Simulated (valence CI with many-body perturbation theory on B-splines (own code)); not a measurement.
# A CI+MBPT run for Rn3+

Calculated by configuration interaction combined with many-body perturbation theory (CI+MBPT): five valence electrons over a frozen Dirac-Fock core [Xe] 4f14 5d10, radial functions for each j: 6 s, 6 p, 5 d, 3 f, 1 g, with the one-electron correlation potential Σ1 (screened to all orders), the two-electron term Σ2, the three-electron term Σ3, Breit, model QED; selected single and double excitations, second order for the rest, scaled by the run's own slope (own B-spline code, finite nucleus).

Command, and the settings that its task file holds:

```sh
python run_cv.py task.json out
```

```
atom Rn  Z=86  mass_number=222  rms_radius_fm=5.6915
core [Xe] 4f14 5d10
valence 6s2 6p3
avg = 1
basis = S
breit = 1
cap = 10000
capref = 1200
cscale = 1
de = 0.0
dress = 0
eps = 2e-08
extrap = 1
h = 0.2
hh = 1
l2 = 3
lcore = 6
maxit = 60
n2 = 5
natural = 1
nlev = 21
nno = [3, 3, 3, 2, 1]
nroot = 26
nsp = [3, 3, 2, 1, 0]
pt2 = 1
qed = 1
rpa = 1
s1 = 1
s2 = 1
s3 = 1
screen = 1
tol = 2e-05
whole = 1
```

It took 110 s on 1 thread of Intel(R) Xeon(R) 6975P-C (Granite Rapids), with other jobs on the host.

Log. The first blocks belong to the next ion, which gives the ionisation energy. Fields: 2J, parity (1 odd), roots, reference size, generating configurations, candidates as configurations/state functions, variational space P, stored matrix elements, Davidson steps; e2 is the range of second-order energies in hartree. The first line gives the box (bohr), its intervals, the orbitals and the steps of their self-consistent field. Window is the range of levels sought, series limit the energy at which the first omitted orbital would enter, core excitation an estimate of the first excitation out of the core, left out the lowest levels not solved, and shifts from estimates the range by which levels moved from their first estimate, all in cm⁻¹.

```
rmax 17.7 intervals 79 orbitals 36 references ['6s2 6p3', '6s 6p4', '6s2 6p2 6d'] scf 8 t 1.7
2J=0 par=0 roots 2 ref 26 generators 12 cand 4388/7019 P 726/999 nnz 0 it 0
2J=0 par=0 roots 2 ref 26 generators 46 cand 11609/21962 P 3004/5000 nnz 1.3e+06 it 6
   second order: generators 97 cand 15287/30387 e2 -0.00007 -0.00005
reference levels 157, estimated 92, window 159743 1/cm; series limit 220917, core excitation 334591
2J=3 par=1 roots 5 ref 24 generators 32 cand 18075/172817 P 974/3528 nnz 1.3e+06 it 5
2J=3 par=1 roots 5 ref 24 generators 119 cand 46749/583016 P 2163/9992 nnz 8.4e+06 it 10
   second order: generators 300 cand 71771/1029929 e2 -0.00230 -0.00094
2J=5 par=1 roots 3 ref 19 generators 18 cand 12458/154543 P 802/3525 nnz 1.5e+06 it 5
2J=5 par=1 roots 3 ref 19 generators 72 cand 31770/487637 P 1651/9997 nnz 1.1e+07 it 11
   second order: generators 224 cand 60320/1143922 e2 -0.00286 -0.00155
2J=1 par=1 roots 3 ref 15 generators 28 cand 15043/73102 P 1212/3517 nnz 1.1e+06 it 5
2J=1 par=1 roots 3 ref 15 generators 87 cand 35143/223370 P 3032/9993 nnz 6.5e+06 it 8
   second order: generators 222 cand 60161/455844 e2 -0.00090 -0.00059
2J=3 par=0 roots 7 ref 25 generators 39 cand 20608/200117 P 904/3532 nnz 1.3e+06 it 8
2J=3 par=0 roots 7 ref 25 generators 124 cand 44928/536480 P 1908/9997 nnz 8.4e+06 it 9
   second order: generators 315 cand 69873/979434 e2 -0.00459 -0.00239
2J=5 par=0 roots 7 ref 22 generators 39 cand 20924/258529 P 839/3529 nnz 1.4e+06 it 9
2J=5 par=0 roots 7 ref 22 generators 114 cand 42182/601814 P 1748/9994 nnz 8.8e+06 it 10
   second order: generators 308 cand 65684/1163886 e2 -0.00545 -0.00313
2J=1 par=0 roots 5 ref 19 generators 34 cand 17870/104474 P 1276/3512 nnz 1.1e+06 it 10
2J=1 par=0 roots 5 ref 19 generators 111 cand 39740/264278 P 2772/9996 nnz 7.2e+06 it 12
   second order: generators 279 cand 65494/513196 e2 -0.00206 -0.00093
2J=7 par=0 roots 3 ref 10 generators 22 cand 15243/218086 P 685/3469 nnz 1.6e+06 it 9
2J=7 par=0 roots 3 ref 10 generators 65 cand 31917/499930 P 1444/9994 nnz 1.1e+07 it 9
   second order: generators 162 cand 49418/974190 e2 -0.00316 -0.00216
2J=9 par=0 roots 2 ref 4 generators 20 cand 12916/161001 P 633/3484 nnz 1.9e+06 it 5
2J=9 par=0 roots 2 ref 4 generators 57 cand 26409/382416 P 1574/9996 nnz 1.3e+07 it 7
   second order: generators 145 cand 45900/915354 e2 -0.00131 -0.00130
2J=7 par=1 roots 2 ref 12 generators 18 cand 12974/197992 P 731/3495 nnz 1.5e+06 it 5
2J=7 par=1 roots 2 ref 12 generators 57 cand 31657/573706 P 1470/10000 nnz 1.1e+07 it 9
   second order: generators 162 cand 58980/1196447 e2 -0.00260 -0.00168
left out: unestimated 231922, estimated 172969, shifts from estimates -92 to 39
operators 9.3
```

The Davidson iterations converged.

No measured spectrum was set against this ion. As an estimate, levels hold to about 250 cm⁻¹ or 0.2 % of their energy and the worst to 1 %, as in measured heavy ions of charge 2 to 7; those with d or f electrons hold less well. Among the levels kept, up to 1200 cm⁻¹ of a level comes from second order outside the variational space, and about a tenth of that is noise between levels of different J, which matters for small intervals.

```yaml
Valence_energy: -12.91793 hartree
Ionisation_energy: "38.139 eV (NIST: 36.9 ± 1.7 eV (theoretical))"
Reference_configurations_for_the_orbitals: 6s2 6p3, 6s 6p4, 6s2 6p2 6d
Radial_orbitals: 36
Box_radius: 17.7 bohr
Largest_variational_space: 10000
Lowest_levels: (6s^2 6p1/2^2 6p3/2) J=3/2 0.000, (6s^2 6p1/2 6p3/2^2) J=3/2 3.760, (6s^2 6p1/2 6p3/2^2) J=5/2 4.602, (6s^2 6p1/2 6p3/2^2) J=1/2 5.838, (6s^2 6p3/2^3) J=3/2 9.716, (6s^2 6p1/2^2 6d3/2) J=3/2 14.760, (6s^2 6p1/2^2 6d5/2) J=5/2 [a] 15.143, (6s^2 6p1/2^2 7s) J=1/2 15.703, (6s^2 6p1/2^2 6d5/2) J=5/2 [b] 16.498, (6s 6p1/2^2 6p3/2^2) J=3/2 17.587, (6s 6p1/2^2 6p3/2^2) J=1/2 17.789, (6s^2 6p1/2 6p3/2 6d3/2) J=5/2 [a] 18.805, (6s^2 6p1/2 6p3/2 6d3/2) J=1/2 18.896, (6s^2 6p1/2 6p3/2 6d3/2) J=3/2 18.900 eV
```

Levels are named by their leading jj configuration (3d3/2^4 stands for four electrons in 3d with j = 3/2), which in mixed levels can hold well under half, so a name can repeat and another be missing. Letters in brackets count levels of one name in rising energy.
